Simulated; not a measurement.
Np5+, configuration [Rn] 5f2.

Method: Dirac Kohn-Sham, PBEsol, spin-unpolarised, spherical densities, finite nucleus; open shells are shared between the two j in proportion to 2j + 1; Fermi nuclear charge, rms radius 5.7436 fm; computed with a radial shooting solver on a logarithmic mesh with Libxc functionals.

Energy parts (hartree):
total: -28848.5520
kinetic: 35480.7023
electron-nucleus: -74409.0573
Hartree: 10558.8131
exchange-correlation: -479.0100

Orbitals (lengths in bohr, moments of r in powers of bohr):
orbital      occ.  eigenvalue (hartree)      <r^2>   <1/r>
1s1/2           2             -4364.137  0.0002543   124.8
2s1/2           2             -820.2416   0.003739   31.64
2p1/2           2             -792.2392   0.002566   31.63
2p3/2           4             -643.9053   0.003730   23.07
3s1/2           2             -209.4175    0.02419   11.50
3p1/2           2             -196.4703    0.02168   11.42
3p3/2           4             -162.1999    0.02779   9.156
3d3/2           4             -141.4197    0.02082   9.061
3d5/2           6             -134.5037    0.02244   8.609
4s1/2           2             -55.29036     0.1119   4.934
4p1/2           2             -49.39958     0.1114   4.828
4p3/2           4             -40.40981     0.1387   4.049
4d3/2           4             -30.95652     0.1377   3.871
4d5/2           6             -29.30757     0.1463   3.712
4f5/2           6             -16.87658     0.1391   3.450
4f7/2           8             -16.44256     0.1433   3.390
5s1/2           2             -13.99853     0.4764   2.201
5p1/2           2             -11.68033     0.5154   2.092
5p3/2           4              -9.50727     0.6404   1.804
5d3/2           4              -6.08202     0.7997   1.588
5d5/2           6              -5.75447     0.8513   1.529
5f5/2    0.857143              -2.11833      1.712   1.076
5f7/2     1.14286              -2.07399      1.774   1.056
6s1/2           2              -3.73098      2.147  0.9642
6p1/2           2              -3.00845      2.564  0.8741
6p3/2           4              -2.58494      3.196  0.7652

The highest occupied level is 5f7/2 at -56.436 eV. The density falls to 0.001 e/bohr^3 at r = 3.27 bohr. Summed over all electrons, <r^2> = 43.41 bohr^2, which gives a Langevin (diamagnetic) susceptibility term of -34.4 x 10^-6 cm^3/mol.

The run behind this needed 0.2 s of wall time on one thread (processor not recorded).
